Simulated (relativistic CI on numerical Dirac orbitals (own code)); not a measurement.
# What each ingredient does to the levels of Ac45+

Base calculation: Dirac-Coulomb-Breit CI, orbitals from a KLI potential per configuration, QED by a radiative potential, unscaled Slater integrals.

Configuration list (outside the closed core [Ar] 3d10): 4s²4p⁶4d⁸, 4s²4p⁶4d⁷4f, 4s²4p⁵4d⁹, 4s²4p⁵4d⁸4f, 4s4p⁶4d⁹, 4s4p⁶4d⁸4f, 4s²4p⁶4d⁷5s, 4s²4p⁶4d⁶4f5s, 4s²4p⁶4d⁷5p, 4s²4p⁵4d⁸5s, 4s²4p⁶4d⁷5f, 4p⁶4d⁹4f, 4s²4p⁶4d⁶5s5p, 4s4p⁶4d⁷4f5s, 4s²4p⁵4d⁸5d, 4s²4p⁶4d⁷6p, 4s4p⁶4d⁸5p, 4s²4p⁶4d⁷6f, 4s²4p⁵4d⁸5g, 4p⁶4d⁹5p, 4s²4p⁵4d⁸6s, 4p⁶4d⁸4f5s, 4s²4p⁶4d⁷7p, 4p⁶4d¹⁰, 4p⁵4d¹⁰4f, 4p⁶4d⁹5s, 4p⁵4d¹⁰5s, 4p⁵4d⁹4f5s. Double excitations out of closed p, d and f shells are left out; levels of such configurations are missing from the list, as are those of other unlisted configurations, and high levels can miss mixing partners. These lack a partner that the ground configuration has and come out too high: 4s²4p⁵4d⁸5d, 4s²4p⁵4d⁸5g, 4s²4p⁵4d⁸6s.

Variants: (1) Breit term removed. Shifts of the energy above 4s²4p⁶4d⁸ ³F4, in cm⁻¹, for the lowest level and the first level of each name with at least 55 % of one term (blank where a level changes its place among those of its configuration and J or its character, or is not in the variant):

| Level | Base | Δ(1) |
| --- | --- | --- |
| 4s²4p⁶4d⁸ ³F4 | 0 | 0 |
| 4s²4p⁶4d⁸ ³F3 | 362877 | +6219 |
| 4s²4p⁶4d⁸ ³P1 | 423404 | +4884 |
| 4s²4p⁶4d⁸ ¹G4 | 426089 | +7146 |
| 4s²4p⁶4d⁸ ³F2 | 757886 | +12672 |
| 4s²4p⁶4d⁷4f ³D°1 | 2181211 | +4337 |
| 4s²4p⁵4d⁹ ³F°4 | 2212001 | +12588 |
| 4s²4p⁶4d⁷4f ³P°0 | 2231975 | +2555 |
| 4s²4p⁶4d⁷4f ⁵I°8 | 2258104 | +12820 |
| 4s²4p⁶4d⁷4f ⁵D°0 | 2512762 | +10957 |

At this charge energies of transitions that change n are usually good to better than 1 %, and those within a shell (Δn = 0) to a few per cent.

Ionisation energy from the two ground configurations alone: base 2430.24 eV; Breit term removed 2431.65 eV. The NIST ASD value (theoretical) is 2430 eV.

LS names give the leading component of a level, which can be under half, so a name can repeat, a term be missing and a line seem to break the LS rules.

Of two timed runs behind this, the shorter needed 3 s of wall time and the longer 4.3 s, on one thread of Intel Xeon 6975P-C (Granite Rapids). The hosts were shared, so the times are rough.
